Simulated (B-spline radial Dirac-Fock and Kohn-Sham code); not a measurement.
# How the binding energies of Md⁶¹⁺ add up

System: the Md⁶¹⁺ ion, [Kr] 4d4; nuclear rms radius 5.8921 fm (A = 258).

Input of the calculation (task.json; shells as n, l, electrons):

```json
{"items": [{
  "Z": 101,
  "q": 61,
  "cfg": [[1, 0, 2], [2, 0, 2], [2, 1, 6], [3, 0, 2], [3, 1, 6], [3, 2, 10], [4, 0, 2], [4, 1, 6], [4, 2, 4]],
  "A": 258,
  "rrms": 5.8921,
  "do": ["binding"]
}]}
```

Command: `python xray_run.py task.json out`

Calculated with a B-spline atomic structure program, using Dirac-Fock (average of configuration) total-energy differences with a finite nucleus, the Breit interaction including its frequency dependence, and self-energy and vacuum-polarisation corrections. Correlation energy is missing from these numbers. Energies are counted from the vacuum level.

All terms are in eV, carry their sign (relaxation lowers the binding energy) and add up to the binding energy; ⟨r⟩ is the mean radius of the orbital in the initial state.

| subshell | −ε (Koopmans) | relaxation | Breit | self-energy | vacuum polarisation | binding energy | ⟨r⟩ (bohr) |
| --- | --- | --- | --- | --- | --- | --- | --- |
| 1s | 150239.2 | -74.46 | -672.26 | -505.23 | 146.19 | 149133.5 | 0.012 |
| 2s | 32177.3 | -30.02 | -89.79 | -88.65 | 25.20 | 31994.0 | 0.049 |
| 2p1/2 | 31231.9 | -36.26 | -146.92 | -12.49 | 4.21 | 31040.5 | 0.039 |
| 2p3/2 | 25060.8 | -28.52 | -72.85 | -8.34 | -0.69 | 24950.4 | 0.050 |
| 3s | 10961.0 | -7.90 | -20.16 | -21.37 | 6.15 | 10917.7 | 0.126 |
| 3p1/2 | 10537.8 | -9.13 | -32.49 | -3.65 | 1.15 | 10493.7 | 0.117 |
| 3p3/2 | 9026.9 | -6.88 | -15.68 | -2.46 | -0.22 | 9001.7 | 0.137 |
| 3d3/2 | 8390.3 | -9.22 | -14.20 | 1.15 | -0.25 | 8367.8 | 0.117 |
| 3d5/2 | 8102.2 | -8.38 | -9.74 | 0.45 | -0.23 | 8084.3 | 0.123 |
| 4s | 5097.5 | -1.24 | -6.64 | -6.99 | 2.02 | 5084.6 | 0.255 |
| 4p1/2 | 4895.9 | -1.42 | -10.38 | -1.17 | 0.39 | 4883.3 | 0.250 |
| 4p3/2 | 4394.5 | -1.06 | -4.93 | -0.83 | -0.08 | 4387.6 | 0.278 |
| 4d | 4057.0 | -1.17 | -3.38 | 0.21 | -0.08 | 4052.6 | 0.273 |

For the deepest level, K (1s), the Breit terms make up -0.451 % of the binding energy, QED -0.241 % and orbital relaxation -0.050 %.

Spin-orbit splittings: 2p 6090.1 eV, 3p 1492.0 eV, 3d 283.5 eV, 4p 495.7 eV.

Going to the tabulated ground configuration of the next ion removes an electron from N4,5 (4d), computed at 4052.6 eV. NIST lists 4109 ± 12 eV as the ionisation energy of this species (theoretical), +56.41 eV from the computed value. Where a p, d or f shell is open in either ion the computed value averages over both j values and all terms, while the table refers to the lowest levels; that difference holds spin-orbit splitting (largest in heavy or highly charged ions), term energies where several electrons share open shells, and correlation, and it can reach 10 % or more.
